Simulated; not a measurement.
Results of a calculation; reference values are marked as such.
Polarisability of the lead ion Pb+, [Hg] 6p1, at imaginary frequency. Level of theory: scalar-relativistic Kohn-Sham, exchange-only LDA, spin-polarised, spherical densities, finite nucleus; open shells are filled with parallel spins first (spin-orbit coupling, left out, can overturn this in heavy ions); Fermi nuclear charge, rms radius 5.5012 fm (a radial shooting solver on a logarithmic mesh with Libxc functionals). Response by self-consistent Sternheimer equations with the Hartree and adiabatic exchange-only LDA kernel, the relativistic mass of each level held fixed and spin-orbit coupling left out.

| w (hartree) | alpha1(iw) (bohr^3) |
|---|---|
| 0.00266 | 28.74 |
| 0.0143 | 28.67 |
| 0.0360 | 28.33 |
| 0.0697 | 27.29 |
| 0.118 | 25.11 |
| 0.186 | 21.64 |
| 0.280 | 17.35 |
| 0.413 | 13.02 |
| 0.605 | 9.242 |
| 0.892 | 6.278 |
| 1.35 | 4.049 |
| 2.12 | 2.377 |
| 3.59 | 1.172 |
| 6.94 | 0.4365 |
| 17.5 | 0.1041 |

Static values: alpha1 = 28.74 bohr^3 (4.259 angstrom^3; uncoupled 46.58). C6 = 246.2, triple-dipole C9 = 4737 atomic units. One-pole (London) frequency 4 C6 / (3 alpha1^2) = 0.397 hartree, against 0.351 for minus the highest occupied eigenvalue.

The calculation behind this needed 2.1 s of wall time on one thread (processor not recorded).
